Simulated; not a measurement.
Results of a calculation; reference values are marked as such.
Removal energies from the roentgenium ion Rg17+, [Hg] 5f(5/2: 6, 7/2: 6) 6p(1/2: 2, 3/2: 0), by Delta-SCF beside the eigenvalue of the level emptied. Level of theory: Dirac Kohn-Sham, relativistic LDA (MacDonald-Vosko exchange, VWN5 correlation), spin-unpolarised, spherical densities, finite nucleus; Fermi nuclear charge, rms radius of each element as measured or else 0.836 A^(1/3) + 0.57 fm (a radial shooting solver on a logarithmic mesh with Libxc functionals). Sub-shells are occupied by j as written (lower j first in brackets).

5f7/2: final configuration [Hg] 5f(5/2: 6, 7/2: 5) 6p(1/2: 2, 3/2: 0); Delta-SCF (eV) 392.69; -eigenvalue (eV) 377.38
5f5/2: final configuration [Hg] 5f(5/2: 5, 7/2: 6) 6p(1/2: 2, 3/2: 0); Delta-SCF (eV) 399.53; -eigenvalue (eV) 384.03
6p1/2: final configuration [Hg] 5f(5/2: 6, 7/2: 6) 6p(1/2: 1, 3/2: 0); Delta-SCF (eV) 399.80; -eigenvalue (eV) 387.77
6s1/2: final configuration [Xe] 4f14 5d10 5f(5/2: 6, 7/2: 6) 6s1 6p(1/2: 2, 3/2: 0); Delta-SCF (eV) 440.79; -eigenvalue (eV) 428.29

Cost: 5 timed runs behind this needed 0.16 s of wall time each, on one thread (processor not recorded).
